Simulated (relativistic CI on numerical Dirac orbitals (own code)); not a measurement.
Computed by Dirac-Coulomb-Breit CI, KLI orbitals optimised for each configuration, QED by a radiative potential, unscaled Slater integrals (own radial code, finite nucleus).

Configurations in the expansion (outside the closed core [Ar]): 3d10.4s2, 3d10.4s.4p, 3d10.4p2, 3d10.4s.4d, 3d10.4s.4f, 3d10.4d2, 3d10.4f2, 3d10.4p.4d, 3d10.4p.4f, 3d10.4d.4f, 3d10.4s.5s, 3d10.4s.5p, 3d10.4s.5d, 3d10.4s.5f, 3d10.4s.5g, 3d9.4s2.4p, 3d10.4s.6s, 3d10.4s.6p, 3d10.4s.6d, 3d10.4s.6f, 3d9.4s2.4d, 3d10.4s.7s, 3d9.4s2.4f, 3d9.4s2.5s, 3d9.4s2.5p, 3d9.4s2.5d. Double excitations out of closed p, d and f shells are left out; levels of such configurations are missing from the list, as are those of other unlisted configurations, and high levels can miss mixing partners. These lack a partner that the ground configuration has and come out too high: 3d9.4s2.4p, 3d9.4s2.4d, 3d9.4s2.4f, 3d9.4s2.5s, 3d9.4s2.5p.

At this charge energies of transitions that change n are usually good to better than 1 %, and those within a shell (Δn = 0) to a few per cent.

Outline of the computed level scheme of Fl LXXXV. Lowest level of each configuration: 3d10.4s2 1S_0 at 0.00 eV; 3d10.4s.4p 3P°_0 at 190.33 eV; 3d10.4p2 3P_0 at 432.21 eV; 3d10.4s.4d 3D_1 at 1584.21 eV; 3d10.4p.4d 3F°_2 at 1784.50 eV; 3d10.4s.4f 3F°_2 at 2082.22 eV; 3d10.4p.4f 3G_3 at 2291.14 eV; 3d10.4d2 3F_2 at 3182.29 eV; 3d10.4s.5s 3S_1 at 3418.93 eV.

Some strong electric-dipole decays among the lowest 45 levels: 3d10.4s.5s 3S_1 → 3d10.4s.4p 3P°_2 (8.7e+13 s⁻¹); 3d10.4d2 3P_0 → 3d10.4p.4d 3D°_1 (7.5e+13 s⁻¹); 3d10.4p2 1S_0 → 3d10.4s.4p 1P°_1 (6.4e+13 s⁻¹); 3d10.4s.4d 3D_2 → 3d10.4s.4p 3P°_1 (5.1e+13 s⁻¹); 3d10.4p.4d 3D°_1 → 3d10.4p2 3P_0 (5.1e+13 s⁻¹); 3d10.4p.4d 3F°_3 → 3d10.4s.4d 3D_2 (4.5e+13 s⁻¹); 3d10.4s.4p 1P°_1 → 3d10.4s2 1S_0 (4.4e+13 s⁻¹); 3d10.4d2 3F_2 → 3d10.4p.4d 3F°_2 (3.8e+13 s⁻¹).

LS names give the leading component of a level, which can be under half, so a name can repeat, a term be missing and a line seem to break the LS rules.

Timing: the run behind this needed 2.2 s of wall time on one thread of AMD EPYC 7R13 (Zen 3). The host was shared with other jobs.
